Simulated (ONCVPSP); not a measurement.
# Cutoff test, phosphorus (P), ONCV

P (Z = 15), optimised norm-conserving Vanderbilt (ONCV), made with ONCVPSP 4.0.1 (BLYP, scalar-relativistic). Core [Ne], reference 3s1.5 3p3.5. Waves: 3s: rc 1.30 bohr, ncon 4, nbas 9, qcut 5.7 1/bohr, 2 projectors, debl 0.9 Ha; 3p: rc 1.80 bohr, ncon 4, nbas 9, qcut 3.6 1/bohr, 2 projectors, debl 3.9 Ha; d scattering state at 0.11 Ha: rc 1.95 bohr, ncon 4, nbas 8, qcut 4.8 1/bohr, 2 projectors, debl 2.4 Ha. Local part: polynomial inside 0.85 bohr (lpopt 5, dvloc0 2 Ha). Core correction: none.

Question: For each optimised wave give the share of its norm inside rc, the residual kinetic energy above qcut (Ha) and the cutoffs (Ha) for errors of 10, 1, 0.1 and 0.01 mHa per electron.

Answer:

| wave | norm inside rc | residual KE | 10 mHa | 1 mHa | 0.1 mHa | 0.01 mHa |
| --- | --- | --- | --- | --- | --- | --- |
| 3s | 0.209 | 2.4e-04 | 7.1 | 10.4 | 75.8 | 140.2 |
| s projector 2 | 0.080 | 3.7e-04 | 8.2 | 13.5 | 45.3 | 175.6 |
| 3p | 0.335 | 1.7e-04 | 3.1 | 4.5 | 13.1 | 74.0 |
| p projector 2 | 0.095 | 1.5e-02 | 7.0 | 10.9 | 31.2 | 92.0 |
| d projector 1 | 0.067 | 2.1e-04 | 4.8 | 9.0 | 15.1 | 56.1 |
| d projector 2 | 0.171 | 3.7e-02 | 14.4 | 46.9 | 77.0 | 86.5 |

The occupied waves need 10 Ha and 76 Ha for 1 and 0.1 mHa. The cutoffs count occupied waves only; projector 2 of the d channel, the hardest unoccupied one, needs 47 Ha at the loose tolerance. Note: ghosts flagged at negative energy: s at -149.2 eV; no localised positive-energy state flagged. A true bound ghost makes a file unfit for plane-wave use. Its largest configuration-test error is +395 meV.

Timing: the ONCVPSP run behind this needed 2.5 s of wall time on one thread (processor not recorded).
